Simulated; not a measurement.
Pu+, configuration [Hg] 5f(5/2: 6, 7/2: 0) 6p(1/2: 2, 3/2: 3) 7s2 (not the ground configuration).

Calculated with a radial shooting solver on a logarithmic mesh with Libxc functionals: Dirac Kohn-Sham, relativistic LDA (MacDonald-Vosko exchange, VWN5 correlation), spin-unpolarised, spherical densities, finite nucleus; Fermi nuclear charge, rms radius 5.8948 fm.

Energy parts (eV):
total: -804943.79
kinetic: 990886.83
electron-nucleus: -2083795.17
Hartree: 299097.26
exchange-correlation: -11132.71

Orbitals (lengths in bohr, moments of r in powers of bohr; r(max) is where P^2 peaks; r(90%) holds 90 % of the orbital's charge):
orbital,occ.,eigenvalue (eV),<r>,r(90%),r(max),<r^2>
1s1/2,2,-120910.3,0.01330,0.0247,0.007868,0.0002491
2s1/2,2,-22795.58,0.05497,0.0871,0.04724,0.003652
2p1/2,2,-22031.56,0.04436,0.0753,0.03350,0.002502
2p3/2,4,-17839.34,0.05480,0.0891,0.04265,0.003661
3s1/2,2,-5804.243,0.1431,0.211,0.1333,0.02360
3p1/2,2,-5449.768,0.1342,0.203,0.1232,0.02112
3p3/2,4,-4477.046,0.1529,0.229,0.1413,0.02719
3d3/2,4,-3909.479,0.1316,0.205,0.1083,0.02031
3d5/2,6,-3713.068,0.1371,0.212,0.1131,0.02193
4s1/2,2,-1502.044,0.3103,0.445,0.2962,0.1089
4p1/2,2,-1339.835,0.3080,0.447,0.2916,0.1081
4p3/2,4,-1083.022,0.3449,0.498,0.3267,0.1351
4d3/2,4,-822.7327,0.3404,0.504,0.3137,0.1335
4d5/2,6,-775.5073,0.3513,0.519,0.3237,0.1420
4f5/2,6,-431.2705,0.3381,0.523,0.2733,0.1336
4f7/2,8,-418.6755,0.3434,0.531,0.2777,0.1377
5s1/2,2,-342.3732,0.6418,0.906,0.6112,0.4608
5p1/2,2,-277.9266,0.6654,0.947,0.6269,0.4976
5p3/2,4,-215.1602,0.7452,1.06,0.6992,0.6236
5d3/2,4,-120.2507,0.8295,1.21,0.7512,0.7820
5d5/2,6,-110.8803,0.8578,1.25,0.7750,0.8364
5f5/2,6,-11.9354,1.348,2.19,0.9844,2.257
5f7/2,0,-10.8820,1.394,2.28,1.005,2.426
6s1/2,2,-57.9681,1.419,2.02,1.299,2.250
6p1/2,2,-39.2263,1.584,2.28,1.414,2.819
6p3/2,3,-29.1451,1.827,2.64,1.614,3.759
7s1/2,2,-10.3614,3.589,5.14,3.200,14.38

The highest occupied level is 7s1/2 at -10.361 eV. The configuration is held as typed, so some empty levels lie below it. The electron density at the nucleus is 7.113e+06 e/bohr^3.

Cost: the run behind this took 0.2 s of wall time on one thread (processor not recorded).
